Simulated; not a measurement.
Problem. Charge is removed step by step from the 6s1/2 level of Fr+, starting from [Rn]. Code: a radial shooting solver on a logarithmic mesh with Libxc functionals. Model: Dirac Kohn-Sham, PBE, spin-unpolarised, spherical densities, point nucleus. At the starting occupation the eigenvalue is -33.523 eV. Estimate the energy to remove one whole electron from this level, the eigenvalue at the end, and how far E(n) bends from a straight line.

Solution. Delta-SCF 39.006 eV; final eigenvalue -44.613 eV; the deviation from the straight line is -1.387 eV at 0.5 electron removed, the largest on the grid computed. Slater's transition state (half an electron removed) gives 38.975 eV. Integrating minus the eigenvalue over the occupation (Janak's theorem) gives 39.006 eV. The mean slope of the eigenvalue, de/dn, is 11.1 eV per electron.

Time and hardware: 11 timed runs behind this took 0.2 to 0.21 s of wall time each (median 0.2 s), on one thread (processor not recorded).
